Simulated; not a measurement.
Q: The mean radii <r> (bohr) of the occupied orbitals of an atom or ion are listed with their occupations. All-electron calculation, non-relativistic Kohn-Sham, r2SCAN, spin-polarised, spherical densities, point nucleus; meta-GGA in the generalised Kohn-Sham scheme. Program: a radial shooting solver on a logarithmic mesh with Libxc functionals.

| orbital | occ. | <r> |
|---|---|---|
| 1s | 2 | 0.01280 |
| 2s | 2 | 0.05308 |
| 2p | 6 | 0.04464 |
| 3s | 2 | 0.1297 |
| 3p | 6 | 0.1223 |
| 3d | 10 | 0.1051 |
| 4s | 2 | 0.2652 |
| 4p | 6 | 0.2618 |
| 4d | 10 | 0.2524 |
| 4f | 14 | 0.2306 |
| 5s | 2 | 0.5106 |
| 5p | 6 | 0.5201 |
| 5d | 10 | 0.5414 |
| 5f | 14 | 0.5896 |
| 6s | 2 | 1.021 |
| 6p | 6 | 1.083 |
| 6d | 10 | 1.266 |
| 7s | 2 | 2.384 |
| 7p | 6 | 2.796 |

Name the element and its charge. Open shells, if any, are filled with parallel spins first.

A: Z = 118, oganesson, charge 0: Og in [Rn] 5f14 6d10 7s2 7p6. The 1s radius gives Z: for a bare nucleus <r> = 1.5/Z, 0.01271 bohr for Z = 118, and screening makes it slightly larger (0.01280 here). The occupations add up to 118, and the charge is Z minus that.

Cost: the calculation behind this took 0.51 s of wall time on one thread (processor not recorded).
